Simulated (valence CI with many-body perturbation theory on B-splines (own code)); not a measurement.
## Lr⁸⁰⁺: fill in the table

Level of theory: configuration interaction combined with many-body perturbation theory (CI+MBPT): five valence electrons over a frozen Dirac-Fock core [Ar], radial functions for each j: 7 s, 7 p, 8 d, 6 f, 4 g, 1 h, with the one-electron correlation potential Σ1, the two-electron term Σ2, the three-electron term Σ3, Breit, model QED; selected CI, second order for the rest, scaled by the run's own slope (own B-spline code, finite nucleus).

The last digits are not significant, and no measured levels were compared; by estimate large intervals hold to a few tenths of a per cent, small ones and those within an open d or f shell to about a per cent. Excitations out of the core, of the other parity, are not computed and may begin above about 394 eV (a cautious bound); beyond it only levels of the ground parity were kept, without lifetimes. Only levels of the ground parity were solved; by the run's estimate the other parity begins above the list, which can be wrong where configurations are misplaced.

| Level | E (eV) |
| --- | --- |
| (3d3/2^4 3d5/2) J=5/2 | 0.00 |
| (3d3/2^3 3d5/2^2) J=5/2 [a] | 318.54 |
| (3d3/2^3 3d5/2^2) J=11/2 | ? |
| (3d3/2^3 3d5/2^2) J=7/2 [a] | 333.60 |
| (3d3/2^3 3d5/2^2) J=3/2 [a] | 338.62 |
| (3d3/2^3 3d5/2^2) J=9/2 | ? |
| (3d3/2^3 3d5/2^2) J=5/2 [b] | 351.64 |
| (3d3/2^3 3d5/2^2) J=7/2 [b] | 357.48 |
| (3d3/2^3 3d5/2^2) J=1/2 | 361.96 |
| (3d3/2^3 3d5/2^2) J=3/2 [b] | ? |
| (3d3/2^2 3d5/2^3) J=5/2 [a] | 651.01 |
| (3d3/2^2 3d5/2^3) J=11/2 | ? |
| (3d3/2^2 3d5/2^3) J=7/2 [a] | ? |
| (3d3/2^2 3d5/2^3) J=9/2 [a] | ? |
| (3d3/2^2 3d5/2^3) J=13/2 | 666.89 |
| (3d3/2^2 3d5/2^3) J=1/2 [a] | 677.59 |
| (3d3/2^2 3d5/2^3) J=5/2 [b] | 678.75 |
| (3d3/2^2 3d5/2^3) J=3/2 [a] | 678.83 |
| (3d3/2^2 3d5/2^3) J=9/2 [b] | 685.58 |
| (3d3/2^2 3d5/2^3) J=7/2 [b] | 688.88 |

Levels are named by their leading jj configuration (3d3/2^4 stands for four electrons in 3d with j = 3/2), which in mixed levels can hold well under half, so a name can repeat and another be missing. Letters in brackets count levels of one name in rising energy.

(1) The levels stand in rising order. What does the calculation give for the missing energies?

## Answers

(1) (3d3/2^3 3d5/2^2) J=11/2 332.76; (3d3/2^3 3d5/2^2) J=9/2 343.92; (3d3/2^3 3d5/2^2) J=3/2 [b] 390.07; (3d3/2^2 3d5/2^3) J=11/2 661.64; (3d3/2^2 3d5/2^3) J=7/2 [a] 663.94; (3d3/2^2 3d5/2^3) J=9/2 [a] 665.74.

Run time: the run behind this took 38 s of wall time on one thread of Intel Xeon at 2.3 GHz. The host was shared with other jobs.
